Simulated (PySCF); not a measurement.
How the method moves the HOMO and LUMO of `B[AsH]CC=C`

Compound: C3H8AsB.
Numbering: `[BH2:1][AsH:2][CH2:3][CH:4]=[CH2:5]` (hydrogens: H6, H7 on B1; H8 on As2; H9, H10 on C3; H11 on C4; H12, H13 on C5)

Structure used (PBE0-D3(BJ)/def2-SVP), in Å, numbered top down from 1:
```
atom  x, y, z in Å
B1     2.584   -0.162    0.170
As2    0.937    0.203   -0.845
C3    -0.494   -0.779    0.123
C4    -1.825   -0.528   -0.494
C5    -2.823    0.137    0.093
H6     3.455    0.672    0.209
H7     2.787   -1.274    0.597
H8     0.619    1.624   -0.424
H9    -0.205   -1.839    0.039
H10   -0.484   -0.504    1.187
H11   -1.964   -0.907   -1.514
H12   -2.722    0.540    1.106
H13   -3.775    0.302   -0.417
```

Basis pcSseg-1 throughout (PySCF), one geometry. Isolated species at its PBE0-D3(BJ)/def2-SVP geometry (one conformer only). The calculation is non-relativistic, for arsenic too.

Task: How do the orbital energies, the gap and the dipole change with the method?

Result: 
```json
{"method": "BLYP", "kind": "GGA", "HOMO (eV)": "-5.85", "LUMO (eV)": "-2.62", "gap (eV)": "3.23", "μ (D)": "0.97", "SCF cycles": "14"}
{"method": "B97-D", "kind": "GGA", "HOMO (eV)": "-5.95", "LUMO (eV)": "-2.62", "gap (eV)": "3.34", "μ (D)": "0.98", "SCF cycles": "13"}
{"method": "OPBE", "kind": "GGA", "HOMO (eV)": "-6.00", "LUMO (eV)": "-2.67", "gap (eV)": "3.32", "μ (D)": "1.05", "SCF cycles": "14"}
{"method": "PBE", "kind": "GGA", "HOMO (eV)": "-6.03", "LUMO (eV)": "-2.80", "gap (eV)": "3.22", "μ (D)": "1.03", "SCF cycles": "14"}
{"method": "KT3", "kind": "GGA", "HOMO (eV)": "-6.03", "LUMO (eV)": "-2.70", "gap (eV)": "3.33", "μ (D)": "0.98", "SCF cycles": "13"}
{"method": "KT2", "kind": "GGA", "HOMO (eV)": "-6.07", "LUMO (eV)": "-2.79", "gap (eV)": "3.28", "μ (D)": "1.03", "SCF cycles": "13"}
{"method": "BP86", "kind": "GGA", "HOMO (eV)": "-6.13", "LUMO (eV)": "-2.87", "gap (eV)": "3.26", "μ (D)": "1.02", "SCF cycles": "15"}
{"method": "LDA", "kind": "LDA", "HOMO (eV)": "-6.17", "LUMO (eV)": "-3.03", "gap (eV)": "3.14", "μ (D)": "1.06", "SCF cycles": "14"}
{"method": "B97-2", "kind": "global hybrid", "HOMO (eV)": "-6.77", "LUMO (eV)": "-1.89", "gap (eV)": "4.88", "μ (D)": "0.95", "SCF cycles": "11"}
{"method": "B3LYP", "kind": "global hybrid", "HOMO (eV)": "-6.80", "LUMO (eV)": "-2.08", "gap (eV)": "4.72", "μ (D)": "0.91", "SCF cycles": "12"}
{"method": "PBE0", "kind": "global hybrid", "HOMO (eV)": "-7.02", "LUMO (eV)": "-1.91", "gap (eV)": "5.11", "μ (D)": "0.96", "SCF cycles": "12"}
{"method": "mPW1PW91", "kind": "global hybrid", "HOMO (eV)": "-7.04", "LUMO (eV)": "-1.90", "gap (eV)": "5.14", "μ (D)": "0.96", "SCF cycles": "11"}
{"method": "BHandHLYP", "kind": "global hybrid", "HOMO (eV)": "-7.85", "LUMO (eV)": "-0.88", "gap (eV)": "6.97", "μ (D)": "0.88", "SCF cycles": "11"}
{"method": "CAM-B3LYP", "kind": "range-separated hybrid", "HOMO (eV)": "-8.22", "LUMO (eV)": "-0.81", "gap (eV)": "7.41", "μ (D)": "0.85", "SCF cycles": "12"}
{"method": "wB97X-D", "kind": "range-separated hybrid", "HOMO (eV)": "-8.76", "LUMO (eV)": "-0.08", "gap (eV)": "8.69", "μ (D)": "0.90", "SCF cycles": "12"}
{"method": "HF", "kind": "Hartree–Fock", "HOMO (eV)": "-9.17", "LUMO (eV)": "1.55", "gap (eV)": "10.72", "μ (D)": "1.01", "SCF cycles": "11"}
{"method": "LC-wPBE", "kind": "range-separated hybrid", "HOMO (eV)": "-9.52", "LUMO (eV)": "0.28", "gap (eV)": "9.79", "μ (D)": "0.92", "SCF cycles": "13"}
```

The HOMO spans 3.67 eV, from BLYP down to LC-wPBE, and the gap runs from 3.14 eV (LDA) to 10.72 eV (HF). Over the methods BLYP (0 %), B97-D (0 %), OPBE (0 %), PBE (0 %), KT3 (0 %), KT2 (0 %), BP86 (0 %), LDA (0 %), B97-2 (21 %), B3LYP (20 %), PBE0 (25 %), mPW1PW91 (25 %), BHandHLYP (50 %), HF (100 %), a straight line through the gap against the share of exact exchange rises by 0.74 eV for each 10 % (correlation coefficient 1.000). The dipole ranges from 0.85 D (CAM-B3LYP) to 1.06 D (LDA). This basis has no diffuse functions.

Timing: 17 timed runs behind this (inputs of 13 atoms) took 8.2 to 25 s of wall time each (median 17 s), on one thread of Arm Neoverse V1 or Arm Neoverse V2. Of these: HF/pcSseg-1 NMR shielding, 8.2 s; mPW1PW91/pcSseg-1 NMR shielding, 12 s; wB97X-D/pcSseg-1 NMR shielding, 16 s; B97-D/pcSseg-1 NMR shielding, 17 s; BP86/pcSseg-1 NMR shielding, 19 s; LC-wPBE/pcSseg-1 NMR shielding, 25 s. Each time covers all that its run computed. The hosts were shared with other jobs.
